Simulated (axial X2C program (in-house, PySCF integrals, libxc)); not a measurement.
Potential curves of DbI, with spin–orbit coupling

All values were computed with an in-house relativistic program for diatomic molecules. Two-component (2c) means X2C with spin–orbit coupling and atomic mean-field two-electron Coulomb and Gaunt terms. Basis: Db dyall-v2z [12s14p10d8f], I dyall-v2z [9s9p7d] (cores contracted in-house); Gaussian nuclei, density fitting, unrestricted open shells. Masses: Db 268 u (mass number), I 126.904 u.

State: Ω = 1 (⟨Sz⟩ = 0.95, ⟨Lz⟩ = 0.05 at TPSS). Energies in kJ/mol from the fragments at the same level (Db + I). Fits are polynomials in 1 − R0/R over 0.85 to 1.23 times the lowest point R0.

| R (Å) | TPSS | PBE0 | HF |
| --- | --- | --- | --- |
| 2.5596 | -226.15 | -205.73 | -164.81 |
| 2.6413 | -237.23 | -216.38 | -182.61 |
| 2.7230 | -240.30 | -218.82 | -190.74 |
| 2.8183 | -236.64 | -214.25 | -191.26 |
| 2.9136 | -227.62 | -204.14 | -184.87 |
| 3.0361 | -211.05 | -185.97 | -169.90 |

The state is a single determinant with fixed occupations, the lowest that a limited PBE0 search found. Dissociation energies refer to the lowest single-determinant-based atoms at the same level and basis. Density functionals use the spin component along the axis (collinear). Other states lie close and PBE0, whose exact exchange favours high spin, may order them wrongly; the determinant shown need not be the ground state. The nearest other spin-free determinant of the search, M_S = 1, Λ = 3, lies 0.02 eV up at the distance of the search. The functionals have no current-density term, which raises determinants with orbital currents, atoms included. With several unpaired electrons one determinant need not be a pure state. Open-shell Ω = 0 determinants with evenly filled partner blocks cannot be reached by this program, so the Ω shown need not be the lowest component. At some level and bond length an empty orbital lies below a filled one. The determinant is spin-polarised beyond a pure state at some levels (its spin-free form has ⟨S²⟩ too high), which makes Re and μ there less reliable. Under one Hamiltonian the search converged a single determinant, so lower ones may well exist.

Task: What are Re, ωe and De at the TPSS level?

Result: At TPSS, 2c: Re = 2.721 Å, ωe ≈ 169 cm⁻¹, De = 2.49 eV to Db + I; Be follows as 0.0264 cm⁻¹.

Task: Fit the PBE0 curve near its minimum: give the equilibrium distance, the harmonic wavenumber and the well depth.

Result: At PBE0, 2c: Re = 2.711 Å, ωe ≈ 174 cm⁻¹, De = 2.27 eV to Db + I; Be follows as 0.0266 cm⁻¹.

Task: Fit the HF curve near its minimum: give the equilibrium distance, the harmonic wavenumber and the well depth.

Result: At HF, 2c: Re = 2.775 Å, ωe ≈ 170 cm⁻¹, De = 1.99 eV to Db + I; Be follows as 0.0254 cm⁻¹.

Time and hardware: 3 timed runs behind this (inputs of 2 atoms) needed 14 to 29 s of wall time each, on one thread of Arm Neoverse N1. The hosts were shared with other jobs.
